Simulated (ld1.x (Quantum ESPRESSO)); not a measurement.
**Pseudopotential generation for Lr: PAW, LDA (PZ), scalar-relativistic.**

- Element: lawrencium (Lr)
- Generator: ld1.x (Quantum ESPRESSO) 7.5
- Type: PAW
- Functional: LDA (PZ)
- Relativity: scalar-relativistic
- Frozen core: [Xe] 4f14 5d10
- Valence charge: 25
- Reference configuration: 5f14 6s2 6p6 6d1 7s1 7p1
- Partial waves: 6s (bound): rcut 2.00, rcutus 2.20 bohr; 7s (bound): rcut 2.00, rcutus 2.20 bohr; 6p (bound): rcut 2.35, rcutus 2.80 bohr; 7p (bound): rcut 2.35, rcutus 2.80 bohr; 6d (bound): rcut 3.25, rcutus 3.85 bohr; 6d channel at 0.55 Ry: rcut 3.25, rcutus 3.85 bohr; 5f (bound): rcut 0.90, rcutus 1.20 bohr; 5f channel at 3.9 Ry: rcut 0.90, rcutus 1.20 bohr
- Local potential: all-electron potential smoothed inside 2.55 bohr (lloc = -1)
- Core correction: Bessel-smoothed model core inside 0.80 bohr
- Augmentation charge: BESSEL, radius 0.90 bohr

Poles of the logarithmic derivatives, all-electron (AE) and pseudo (PS). s: poles at -0.1, 3.0 (AE) and -0.1, 2.4 (PS) Ry. p: poles at -2.3, 0.8, 4.4 (AE) and -2.3, 0.6, 2.3 (PS) Ry. d: poles at -0.0, 2.3 (AE) and 0.1 (PS) Ry. f: poles at -1.0, 1.6, 4.6 (AE) and -1.0, 1.6, 4.6 (PS) Ry. Test radius 4.20 bohr.

- Configuration tests: test run stopped at test 1 of 9 (negative rho)
- Lowest eigenvalue of the overlap operator: -13.88 (d channel); it is negative, so in a basis up to 400 Ry S is not positive definite and the file is unfit for use

The ghost test of this file was not conclusive. Its overlap operator is not positive definite in a basis up to 400 Ry (lowest eigenvalue s -0.04, p -0.63, d -13.88), so the file is unfit for use: the generalised eigenproblem breaks down once the basis is large enough, and its test numbers describe a broken file.

Time and hardware: the calculation behind this took 2.4 s of wall time on one thread (processor not recorded).
